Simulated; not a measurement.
## C2H8NSb: structure from calculated spectroscopic constants

These gas-phase data were calculated for one isomer of C2H8NSb at B3LYP-D3(BJ)/def2-SVP (harmonic, unscaled wavenumbers; equilibrium rotational constants with average atomic masses):

| Quantity | Value |
| --- | --- |
| rotational constants | 5.86, 2.709, 2.008 GHz |
| all wavenumbers above 1500 cm⁻¹ | 3591, 3497, 3117, 3098, 3085, 3044, 3015, 1850, 1547 |
| dipole moment | 0.48 D (PBE0/def2-TZVPD) |

Candidates:

(1) `C[CH2][SbH][NH2]`, a singlet
(2) `[CH3][Sb]([CH3])[NH2]`, a singlet

Task: Which structure fits?

Result: Candidate (1). 5 modes lie between 2750 and 3290 cm⁻¹, one for each C–H bond, while (2) has 6.

The same quantities for all candidates:

|  | rotational constants (GHz) | wavenumbers above 1500 cm⁻¹ | dipole (D) | E above the lowest, B3LYP-D3(BJ)/def2-SVP (kcal/mol) |
| --- | --- | --- | --- | --- |
| (1) | 5.86, 2.709, 2.008 | 3591, 3497, 3117, 3098, 3085, 3044, 3015, 1850, 1547 | 0.48 | 4.4 |
| (2) | 3.874, 3.687, 2.98 | 3580, 3482, 3155, 3145, 3143, 3135, 3039, 3030, 1542 | 1.23 | 0.0 |

Harmonic stretches to hydrogen usually lie a few per cent above observed fundamentals. Each candidate is one conformer. Atoms past krypton carry core potentials. Programs: an electronic-structure code.

Run times: 6 timed runs behind this (inputs of 12 atoms) took 9 s to 4.2 min of wall time each (median 66 s), on 2 threads of Intel Xeon Platinum 8259CL (Skylake/Cascade Lake). Launch command: `dft run input.yaml --threads 2 --pin off --max-ram 4350MiB --events-out events.jsonl --progress --plain --runs-dir runs`. The hosts were shared, and the program was a development build.
